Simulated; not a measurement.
Species: the zirconium ion Zr3+. Configuration: [Kr] 4d1. Method: scalar-relativistic Kohn-Sham, LDA (Slater exchange, Perdew-Zunger correlation), spin-polarised, spherical densities, point nucleus; open shells are filled with parallel spins first (spin-orbit coupling, left out, can overturn this in heavy ions); computed with a radial shooting solver on a logarithmic mesh with Libxc functionals.

Normalised radial functions P(r) = r R(r), r in bohr:

```
   r/bohr * 3d down (the largest magnitude, 1.47, reaches the edge; | marks zero)
 0.001251 *
 0.001911 *
  0.00292 *
 0.004462 *
 0.006818 *
  0.01042 *
  0.01579 *
  0.02413 |*
  0.03688 | *
  0.05635 |   *
  0.08611 |          *
   0.1316 |                       *
   0.2011 |                                         *
   0.3072 |                                                      *
   0.4695 |                                                 *
   0.7174 |                            *
    1.087 |         *
    1.662 |*
    2.539 *
     3.88 *
    5.929 *
     9.06 *
```

3d down: eigenvalue -202.74 eV, 0 radial nodes, <r> = 0.453 bohr, 90 % of the charge inside 0.728 bohr.

The run behind this took 0.26 s of wall time on one thread (processor not recorded).
